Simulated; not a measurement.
Consider the redistribution: `BC(F)BC` + `NC[S][GeH3]` → `CBSCN` + `B[CH](F)[GeH3]`.

Program: an electronic-structure code. Geometries: PBE0-D4/def2-TZVP. ΔE: electronic, gas phase. CCSD(T)/CBS adds triple-zeta CCSD(T) − MP2 to the extrapolated MP2 energy (def2 sets, frozen cores). Functionals use def2-TZVPP. B3LYP here is the variant with VWN-RPA as its local correlation; programs differ in this. For Ge outer-core shells are correlated without core-valence functions, which leaves a few kJ/mol of doubt a bond. Scalar relativity is left out up to krypton. One conformer a species, not always the lowest.

Q: Is it downhill or uphill in electronic energy at CCSD(T)/CBS, and by how much? (Best estimate.)

A: the program gave: Downhill: ΔE = -33.3 kJ/mol.

Q: What do these levels give: PBE-D4, r2SCAN-D4, B3LYP-D4, ωB97M-V, PBE, PBE0, HF/def2-TZVPP, SCS-MP2/def2-TZVPP, CCSD/def2-TZVPP, SCS-MP2/def2-QZVPP, HF/CBS(def2), MP2/CBS(def2)? (Best estimate.)

A: the program gave: PBE-D4 -45.9, r2SCAN-D4 -40.6, B3LYP-D4 -32.7, ωB97M-V -28.7, PBE -47.2, PBE0 -37.0, HF/def2-TZVPP -4.8, SCS-MP2/def2-TZVPP -31.4, CCSD/def2-TZVPP -29.4, SCS-MP2/def2-QZVPP -29.9, HF/CBS(def2) -4.4, MP2/CBS(def2) -34.3 kJ/mol.

Largest T1 diagnostic among the species: 0.013.

In def2-TZVPP, CCSD(T) changes the Hartree–Fock value by −30.8 kJ/mol (the triples alone add −6.2 kJ/mol) and MP2 changes it by −31.8 kJ/mol. From PBE to PBE0 (25 % exact exchange), in def2-TZVPP and without D4, ΔE moves by +10.2 kJ/mol.

Wall-clock times of runs on species here (10 to 13 atoms): PBE-D4/def2-TZVPP single point (4 runs), 1.7 to 3.3 s each; r2SCAN-D4/def2-TZVPP single point (4 runs), 2.8 to 5.5 s each; MP2/def2-QZVPP single point (4 runs), 17 to 39 s each; CCSD(T)/def2-TZVPP single point (4 runs), 45 s to 2.9 min each. They ran on 4 threads of various Arm Neoverse and Intel Xeon processors. The hosts were shared, so the times are rough. The program was a development build.
